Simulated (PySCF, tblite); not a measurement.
C4H12BN.
Numbering: `[BH3-:1][NH2+:2][CH:3]1[CH2:4][CH2:5][CH2:6]1` (hydrogens: H7, H8, H9 on B1; H10, H11 on N2; H12 on C3; H13, H14 on C4; H15, H16 on C5; H17, H18 on C6)

Computed with GFN2-xTB (tblite), gas phase: nudged elastic band of 9 images (0 to 8), spring 0.2 eV/Å², climbing image at the end, force threshold 0.05 eV/Å. No saddle search or frequency run followed, so the top image need not be a first-order saddle, and its height can exceed the method's true barrier by a kcal/mol or more.

Path: rotation about C3–N2 (sp3 carbon bound to nitrogen, nitrogen bonded to B, C and 2 H), followed by the dihedral C4–C3–N2–B1.

Image 0 (start, dihedral -76°):
```
atom  x, y, z in Å
B1      2.328   -0.761    0.169
N2      1.056   -0.016   -0.574
C3      0.025    0.503    0.313
C4     -0.912   -0.570    0.889
C5     -2.111    0.094    0.192
C6     -1.177    1.169   -0.388
H7      1.879   -1.674    0.787
H8      2.834    0.066    0.861
H9      3.035   -1.113   -0.726
H10     0.659   -0.698   -1.214
H11     1.466    0.737   -1.119
H12     0.520    1.121    1.063
H13    -0.679   -1.575    0.545
H14    -0.963   -0.583    1.974
H15    -2.866    0.480    0.871
H16    -2.602   -0.527   -0.554
H17    -1.390    2.182   -0.053
H18    -1.111    1.170   -1.476
```

Image 8 (end, +0.080 eV, dihedral 50°):
```
atom  x, y, z in Å
B1      1.752   -1.062   -0.575
N2      1.337    0.489   -0.155
C3     -0.020    0.844    0.276
C4     -0.646   -0.017    1.381
C5     -1.939   -0.098    0.554
C6     -1.167    0.441   -0.660
H7      1.067   -1.389   -1.492
H8      1.613   -1.750    0.386
H9      2.900   -0.962   -0.890
H10     1.581    1.032   -0.978
H11     1.998    0.716    0.583
H12    -0.051    1.913    0.523
H13    -0.146   -0.977    1.455
H14    -0.719    0.437    2.367
H15    -2.707    0.589    0.903
H16    -2.369   -1.089    0.442
H17    -1.637    1.243   -1.225
H18    -0.855   -0.352   -1.333
```

**Question.** What do the inner images look like?

**Answer.** 
Image 1: +0.021 eV, dihedral -63°
```
atom  x, y, z in Å
B1      2.243   -0.858    0.153
N2      1.089    0.079   -0.569
C3      0.030    0.586    0.294
C4     -0.837   -0.506    0.938
C5     -2.079    0.047    0.222
C6     -1.214    1.136   -0.434
H7      1.700   -1.838    0.557
H8      2.713   -0.198    1.025
H9      3.019   -1.101   -0.719
H10     0.694   -0.498   -1.306
H11     1.598    0.847   -0.997
H12     0.484    1.276    1.007
H13    -0.543   -1.508    0.643
H14    -0.874   -0.462    2.023
H15    -2.848    0.428    0.888
H16    -2.539   -0.648   -0.477
H17    -1.487    2.153   -0.164
H18    -1.160    1.071   -1.522
```

Image 2: +0.074 eV, dihedral -48°
```
atom  x, y, z in Å
B1      2.165   -0.953    0.102
N2      1.124    0.164   -0.541
C3      0.030    0.661    0.292
C4     -0.784   -0.425    1.013
C5     -2.046   -0.003    0.245
C6     -1.239    1.090   -0.475
H7      1.557   -1.967    0.250
H8      2.566   -0.497    1.125
H9      3.014   -1.070   -0.728
H10     0.754   -0.293   -1.369
H11     1.719    0.931   -0.838
H12     0.434    1.423    0.960
H13    -0.427   -1.426    0.802
H14    -0.837   -0.293    2.090
H15    -2.849    0.372    0.872
H16    -2.445   -0.773   -0.409
H17    -1.573    2.104   -0.274
H18    -1.172    0.958   -1.556
```

Image 3: +0.135 eV, dihedral -33°
```
atom  x, y, z in Å
B1      2.072   -1.038    0.030
N2      1.164    0.247   -0.502
C3      0.029    0.731    0.293
C4     -0.736   -0.339    1.091
C5     -2.004   -0.058    0.272
C6     -1.252    1.029   -0.513
H7      1.398   -2.017   -0.064
H8      2.395   -0.793    1.148
H9      2.991   -1.070   -0.730
H10     0.847   -0.063   -1.415
H11     1.844    0.987   -0.638
H12     0.371    1.564    0.909
H13    -0.317   -1.331    0.972
H14    -0.820   -0.116    2.152
H15    -2.847    0.307    0.853
H16    -2.334   -0.898   -0.333
H17    -1.646    2.034   -0.383
H18    -1.164    0.829   -1.581
```

Image 4: +0.179 eV, dihedral -16°
```
atom  x, y, z in Å
B1      1.964   -1.103   -0.059
N2      1.209    0.325   -0.447
C3      0.026    0.792    0.297
C4     -0.695   -0.255    1.164
C5     -1.957   -0.115    0.300
C6     -1.251    0.953   -0.549
H7      1.217   -1.991   -0.330
H8      2.240   -1.047    1.097
H9      2.928   -1.110   -0.764
H10     0.977    0.195   -1.427
H11     1.960    1.003   -0.391
H12     0.296    1.694    0.852
H13    -0.221   -1.227    1.128
H14    -0.818    0.045    2.202
H15    -2.836    0.240    0.833
H16    -2.217   -1.016   -0.247
H17    -1.702    1.942   -0.499
H18    -1.129    0.681   -1.598
```

Image 5 (top): +0.182 eV, dihedral 1°
```
atom  x, y, z in Å
B1      1.853   -1.143   -0.165
N2      1.251    0.391   -0.375
C3      0.023    0.844    0.303
C4     -0.666   -0.172    1.232
C5     -1.909   -0.167    0.329
C6     -1.232    0.864   -0.587
H7      1.029   -1.912   -0.550
H8      2.115   -1.257    0.992
H9      2.831   -1.152   -0.849
H10     1.131    0.457   -1.381
H11     2.041    0.970   -0.116
H12     0.220    1.805    0.788
H13    -0.145   -1.120    1.272
H14    -0.833    0.193    2.243
H15    -2.819    0.182    0.809
H16    -2.106   -1.121   -0.152
H17    -1.732    1.830   -0.628
H18    -1.062    0.514   -1.604
```

Image 6: +0.144 eV, dihedral 19°
```
atom  x, y, z in Å
B1      1.737   -1.158   -0.293
N2      1.288    0.441   -0.291
C3      0.020    0.889    0.308
C4     -0.645   -0.079    1.302
C5     -1.855   -0.216    0.366
C6     -1.198    0.761   -0.621
H7      0.859   -1.782   -0.798
H8      1.951   -1.465    0.840
H9      2.738   -1.165   -0.944
H10     1.303    0.698   -1.274
H11     2.077    0.887    0.164
H12     0.152    1.902    0.706
H13    -0.080   -0.994    1.429
H14    -0.862    0.356    2.274
H15    -2.796    0.128    0.786
H16    -1.989   -1.217   -0.033
H17    -1.743    1.692   -0.768
H18    -0.967    0.327   -1.591
```

Image 7: +0.103 eV, dihedral 39°
```
atom  x, y, z in Å
B1      1.622   -1.151   -0.457
N2      1.317    0.463   -0.202
C3      0.018    0.928    0.301
C4     -0.627    0.042    1.378
C5     -1.794   -0.265    0.427
C6     -1.162    0.642   -0.640
H7      0.782   -1.572   -1.185
H8      1.637   -1.691    0.605
H9      2.704   -1.149   -0.962
H10     1.497    0.891   -1.106
H11     2.058    0.740    0.435
H12     0.102    1.985    0.588
H13    -0.021   -0.822    1.625
H14    -0.902    0.570    2.289
H15    -2.768    0.062    0.782
H16    -1.851   -1.308    0.133
H17    -1.749    1.520   -0.898
H18    -0.871    0.122   -1.549
```

The largest changes of bonds and angles from start to top: N2–C3 1.457 → 1.474 Å, B1–N2 1.650 → 1.661 Å, C4–H13 1.087 → 1.083 Å, C3–C6 1.542 → 1.539 Å, B1–N2–C3 115.6 → 121.8°, B1–N2–H10 106.4 → 103.2°, B1–N2–H11 105.4 → 102.3°. GFN2-xTB torsional profiles can miss by a kcal/mol or more and can put conformers in the wrong order.

**Question.** What do single points at PBE0/pcSseg-1 (PySCF, no dispersion term) give on some images?

**Answer.** 
| image | GFN2-xTB E (eV) | DFT E (eV) | HOMO (eV) | LUMO (eV) | dipole (D) |
| --- | --- | --- | --- | --- | --- |
| 0 | 0.000 | 0.000 | -7.68 | 0.61 | 5.59 |
| 2 | 0.074 | 0.084 | -7.64 | 0.58 | 5.43 |
| 5 | 0.182 | 0.182 | -7.70 | 0.52 | 5.26 |
| 6 | 0.144 | 0.122 | -7.69 | 0.55 | 5.19 |
| 8 | 0.080 | 0.014 | -7.72 | 0.57 | 5.14 |

Energies count from image 0 at each level. At the GFN2-xTB top the DFT energy is 4.2 kcal/mol against 4.2; the geometries weren't optimised at the DFT level.

The cost below is that of the whole band run. Hardware: one thread, Intel Xeon at 2.50 GHz (x86_64) (shared host). Cost: 6.8 s, 0.18 GiB resident at most.
